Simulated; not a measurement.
Task: Charge is removed step by step from the 5d (averaged over the sub-levels emptied) level of Po, starting from [Hg] 6p4. Level of theory: Dirac Kohn-Sham, PBE, spin-unpolarised, spherical densities, finite nucleus; open shells are shared between the two j in proportion to 2j + 1; Fermi nuclear charge, rms radius 5.5628 fm (a radial shooting solver on a logarithmic mesh with Libxc functionals). At the starting occupation the eigenvalue is -33.034 eV. Estimate the energy to remove one whole electron from this level, the eigenvalue at the end, and how far E(n) bends from a straight line.

Result: Delta-SCF 39.530 eV; final eigenvalue -46.327 eV; the deviation from the straight line is -1.664 eV at 0.5 electron removed, the largest on the grid computed. Slater's transition state (half an electron removed) gives 39.456 eV. Integrating minus the eigenvalue over the occupation (Janak's theorem) gives 39.530 eV. The mean slope of the eigenvalue, de/dn, is 13.3 eV per electron.

Run times: 5 timed runs behind this took 0.22 to 0.23 s of wall time each (median 0.23 s), on one thread (processor not recorded).
